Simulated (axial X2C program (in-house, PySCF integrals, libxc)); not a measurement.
## AcBr: cheaper levels and CCSD(T), with spin–orbit coupling

All values were computed with an in-house all-electron X2C program for linear molecules (integrals from PySCF). Two-component (2c) means X2C with spin–orbit coupling and atomic mean-field two-electron Coulomb and Gaunt terms. Basis: Ac dyall-cv3z [15s17p12d7f3g], Br dyall-cv3z [8s9p6d4f1g] (cores contracted in-house); Gaussian nuclei, density fitting, unrestricted open shells. Masses: Ac 227.028 u, Br 78.918 u.

State: Ω = 0 (closed shell); fragments Ac + Br.

```csv
level,Re (Å),ωe (cm⁻¹),De (eV)
PBE0,2.772,207.5,4.66
HF,2.863,192.2,3.68
MP2,2.794,205.7,4.72
CCSD,2.816,201.4,4.46
PBE,2.775,204.0,4.69
r2SCAN,2.778,207.8,n/a
PBE50,2.771,210.1,n/a
```

Correlated methods: 18 electrons correlated (number of frozen shells: Ac 5 s, 4 p, 3 d, 1 f; Br 3 s, 2 p, 1 d), 350 virtual spin orbitals or spinors in MP2, 140 natural virtuals in coupled cluster.

CCSD(T), same Hamiltonian and basis:

Re = 2.810 Å, ωe = 202.7 cm⁻¹, De = 4.53 eV; T1 = 0.019 (Lee–Taylor normalisation).

**Question.** Give the differences from CCSD(T) in the columns below.

**Answer.** 

```csv
level,ΔRe (Å),Δωe (cm⁻¹),ΔDe (eV)
PBE0,-0.038,4.8,0.13
HF,0.053,-10.5,-0.85
MP2,-0.016,3.0,0.19
CCSD,0.006,-1.3,-0.07
PBE,-0.035,1.3,0.16
r2SCAN,-0.032,5.1,n/a
PBE50,-0.039,7.4,n/a
```

The state is a single determinant with fixed occupations, the lowest that a limited PBE0 search found. The closed shell is kept restricted, so the energy runs too high when the bond is stretched far. Dissociation energies refer to the lowest single-determinant-based atoms at the same level and basis. De is not given where an atomic determinant may have missed its ground term or J level, or where the truncated virtual space spoils (T). CCSD and (T) use frozen natural virtuals with an MP2 correction for the truncation; (T) itself is uncorrected, so its De runs slightly low. The functionals have no current-density term, which raises determinants with orbital currents, atoms included.

Run times: 7 timed runs behind this (inputs of 2 atoms) took 5.4 s to 3.4 min of wall time each (median 11 s), on 2 threads of Arm Neoverse V2. The hosts were shared with other jobs, which can slow a run.
